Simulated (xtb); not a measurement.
The aim was a calculation of hexafluorodisilane (F₆Si₂), singlet, geometry from GFN2-xTB, atoms displaced at random by about 0.06 Å a coordinate with GFN2-xTB (xtb 6.7.1).

Here is a job for xtb.
```
$ xtb mol.xyz --gfn 2 --chrg 0 --uhf 0 --ohess --alpb etehr --json

# file mol.xyz
8

F      1.98964176    -0.35962155    -1.23248680
Si     1.07892291    -0.04690303     0.22516963
F      1.79125752     1.18828007     0.84945940
F      1.63726571    -1.35022154     1.04773792
Si    -1.12076755    -0.06063263    -0.12078020
F     -1.61728773     1.21553991    -1.07592551
F     -1.77857902    -1.22133906    -0.80277172
F     -1.86397546     0.21004342     1.23423237
```

It wrote (shortened):

```
   ID    Z sym.   atoms
    1    9 F      1, 3, 4, 6-8
    2   14 Si     2, 5

           -------------------------------------------------
          |                Calculation Setup                |
           -------------------------------------------------

########################################################################
[ERROR] Program stopped due to fatal error
-2- Could not setup defaults
-1- solv_model_loadInternalParam: solvent: 'etehr' is not parametrized
########################################################################
```

### Question
What went wrong, and how is it mended?

### Answer
The solvent name is misspelt. The program stops before any SCF cycle: `-1- solv_model_loadInternalParam: solvent: 'etehr' is not parametrized`. Mend: a solvent from the ALPB list, or none as in the mended run.
```diff
-$ xtb mol.xyz --gfn 2 --chrg 0 --uhf 0 --ohess --alpb etehr --json
+$ xtb mol.xyz --gfn 2 --chrg 0 --uhf 0 --ohess --json
```
The mended run converges to -32.23204 Eh.
